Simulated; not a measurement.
Values are calculated unless marked as measured or tabulated.
Ionisation ladder of mendelevium, from Md LXXXIX to Md CI. Each ion is in the ground configuration listed by NIST, and IE = E(next ion) - E(this ion), with E = 0 for the bare nucleus. Code: a radial shooting solver on a logarithmic mesh with Libxc functionals. Model: scalar-relativistic Kohn-Sham, exchange-only LDA, spin-polarised, spherical densities, point nucleus; open shells are filled with parallel spins first (spin-orbit coupling, left out, can overturn this in heavy ions).

\begin{tabular}{lrrrrrrrrr}
species & configuration & E (hartree) & IE, Delta-SCF (eV) & -e(HOMO) (eV) & HOMO & <r> HOMO (bohr) & IE, NIST (eV) & kind & error (eV) \\ \hline
Md LXXXIX & [Ne] 3s2 3p1 & -24214.5735 & 13493.7 & 13412.5 & 3p up & 0.123 & 14800 & theory & -1306.3 \\
Md XC & [Ne] 3s2 & -23718.6908 & 15309.6 & 15232.7 & 3s & 0.120 & 15200 & theory & +109.6 \\
Md XCI & [Ne] 3s1 & -23156.0718 & 15516.0 & 15437.6 & 3s up & 0.119 & 15400 & theory & +116.0 \\
Md XCII & [Ne] & -22585.8705 & 32533 & 32310 & 2p & 0.0467 & 31000 & theory & +1532.6 \\
Md XCIII & [He] 2s2 2p5 & -21390.3202 & 33017 & 32796 & 2p down & 0.0465 & 31500 & theory & +1516.6 \\
Md XCIV & [He] 2s2 2p4 & -20176.9809 & 33491 & 33275 & 2p down & 0.0463 & 32000 & theory & +1490.8 \\
Md XCV & [He] 2s2 2p3 & -18946.2167 & 34132 & 33900 & 2p up & 0.0460 & 32500 & theory & +1631.9 \\
Md XCVI & [He] 2s2 2p2 & -17691.8912 & 34627 & 34396 & 2p up & 0.0458 & 39500 & theory & -4872.8 \\
Md XCVII & [He] 2s2 2p1 & -16419.3654 & 35112 & 34887 & 2p up & 0.0456 & 40100 & theory & -4987.6 \\
Md XCVIII & [He] 2s2 & -15129.0095 & 41210 & 41020 & 2s & 0.0479 & 41000 & theory & +210.2 \\
Md XCIX & [He] 2s1 & -13614.5617 & 41740 & 41542 & 2s up & 0.0477 & 41548 & theory & +191.8 \\
Md C & [He] & -12080.6530 & 163237 & 162444 & 1s & 0.0117 & 162066 & theory & +1171.3 \\
Md CI & 1s1 & -6081.7923 & 165494 & 164692 & 1s up & 0.0117 & 164764 & theory & +730.0 \\
\end{tabular}

Reference values: NIST Atomic Spectra Database (exp. = measured, semi-emp. = semi-empirical, theory = theoretical value adopted there). The ionisation energy per charge of the ion left behind rises most, in proportion, at Md C ([He]), from 421.61 to 1632.4 eV. Open shells are spherical and high-spin; term and fine-structure splittings are not resolved. Spin-orbit splitting is averaged out at the scalar-relativistic level. Nuclear size, the Breit interaction and QED, all absent here, shift the 1s and 2s values of heavy ions.

Cost: 13 timed runs behind this took 0.03 to 0.11 s of wall time each (median 0.06 s), on one thread (processor not recorded).
